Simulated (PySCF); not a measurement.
**Zn2HBrO2**

Zn2HBrO2 is a small molecule, neutral, singlet. The structure, one conformer, was relaxed in the gas phase by PBE0-D3(BJ)/def2-SVP. No frequency run checks that it is a minimum.

SMILES: [OH][Zn][O][Zn][Br]

Coordinates in Å:
```
O1     -0.443   -2.609   -0.874
Zn2     0.051   -0.920   -0.702
O3      0.654    0.728   -0.692
Zn4     0.505    2.008    0.492
Br5     0.335    3.668    1.974
H6     -1.081   -2.907   -0.220
```

Shieldings: GIAO PBE0/pcSseg-2. Shifts are against computed references at the same level: H TMS (σ 31.24 ppm). Core levels by delta-SCF with SCAN, pcX-2 on the ionised atom and pcseg-1 elsewhere, spin-free X2C; from the vacuum level, for chosen atoms.

(1) Give the NMR and core-level values of the distinct atoms.

(2) Which of O1, O3 holds its core electrons tightest, and by how much against the loosest?

(3) By CAM-B3LYP/def2-SVPD (TDDFT singlets, Tamm-Dancoff triplets, ionisation by delta-SCF), where does absorption start, and what does vertical ionisation take?

## Answers

(1) 
| atoms | bonded to | σ (ppm) | δ (ppm) | core level (eV) |
| --- | --- | --- | --- | --- |
| O1 | 1 Zn + 1 H | 353.3 | - | 1s 537.66 |
| Zn2 | 2 O | 1576.8 | - | - |
| O3 | 2 Zn | 333.7 | - | 1s 536.62 |
| Zn4 | 1 Br + 1 O | 1645.2 | - | - |
| Br5 | 1 Zn | 2928.0 | - | - |
| H6 | 1 O | 31.30 | -0.06 | - |

Values are those of this one static structure; atoms that internal rotation interchanges would show their mean in an NMR spectrum.

(2) O1 (bonded to 1 Zn + 1 H), by 1.04 eV over O3 (bonded to 2 Zn).

(3) The lowest singlet lies at 5.04 eV (f 0.002), the strongest of the first 6 at 6.05 eV (f 0.099), the lowest triplet at 4.68 eV; vertical ionisation takes 10.38 eV.

Shieldings and excitations lack spin-orbit coupling, which matters at and next to atoms heavier than Zn.

Time and hardware: 3 timed runs behind this (inputs of 6 atoms) needed 10 s to 3 min of wall time each, on one thread of Arm Neoverse V2. Of these: PBE0/pcSseg-2 NMR shielding, 63 s; TDDFT CAM-B3LYP/def2-SVPD, 3 min. The times give a sense of scale, and aren't a controlled comparison. The hosts were shared with other jobs.
